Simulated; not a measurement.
`C#C[SiH2]C[SiH3]` and `C#C[SiH2]S[SiH3]` differ in one atom or group.

PBE0-D4/def2-TZVP geometries, multiplicity 1. Each molecule was computed in one conformer, which needn't be the lowest.

```json
{"property": "size of the dipole moment (B3LYP/def2-TZVPP) / D", "`C#C[SiH2]C[SiH3]`": "1.11"}
{"property": "LUMO energy (ωB97M-V/def2-TZVPP) / eV", "`C#C[SiH2]C[SiH3]`": "1.56"}
{"property": "HOMO–LUMO gap (ωB97M-V/def2-TZVPP) / eV", "`C#C[SiH2]C[SiH3]`": "11.96"}
{"property": "LUMO energy (PBE/def2-TZVPP) / eV", "`C#C[SiH2]C[SiH3]`": "-1.15"}
{"property": "HOMO energy (PBE0/def2-TZVPP) / eV", "`C#C[SiH2]C[SiH3]`": "-8.18"}
{"property": "HOMO–LUMO gap (B3LYP/def2-TZVPP) / eV", "`C#C[SiH2]C[SiH3]`": "7.49"}
```

Give the same properties after the change, and the shifts. (Estimate.)

The calculation gave: 
| property | `C#C[SiH2]S[SiH3]` | shift |
| --- | --- | --- |
| size of the dipole moment (B3LYP/def2-TZVPP) / D | 1.39 | 0.28 |
| LUMO energy (ωB97M-V/def2-TZVPP) / eV | 1.16 | -0.40 |
| HOMO–LUMO gap (ωB97M-V/def2-TZVPP) / eV | 10.88 | -1.08 |
| LUMO energy (PBE/def2-TZVPP) / eV | -1.64 | -0.49 |
| HOMO energy (PBE0/def2-TZVPP) / eV | -7.56 | 0.62 |
| HOMO–LUMO gap (B3LYP/def2-TZVPP) / eV | 6.40 | -1.09 |

With PBE0 the HOMO rises by 0.62 eV and the LUMO falls by 0.50 eV, so the gap narrows by about 1.12 eV. PBE moves the HOMO by 0.60 eV and ωB97M-V by 0.68 eV. Dipoles are sizes alone; their direction can turn.

B3LYP here is the variant with VWN-RPA as its local correlation; programs differ in this.

Positive LUMOs are unbound, so they and the gaps depend on the basis.

Wall-clock times of runs on species here (11 to 13 atoms): PBE0-D4/def2-TZVPP single point (2 runs), 3.3 to 3.7 s each; wB97M-V/def2-TZVPP single point (2 runs), 12 to 15 s each; PBE0-D4/def2-TZVP relaxation (2 runs), 21 to 37 s each. They ran on 4 threads of Arm Neoverse V1 or Arm Neoverse V2. The hosts were shared with other jobs. The program was a development build.
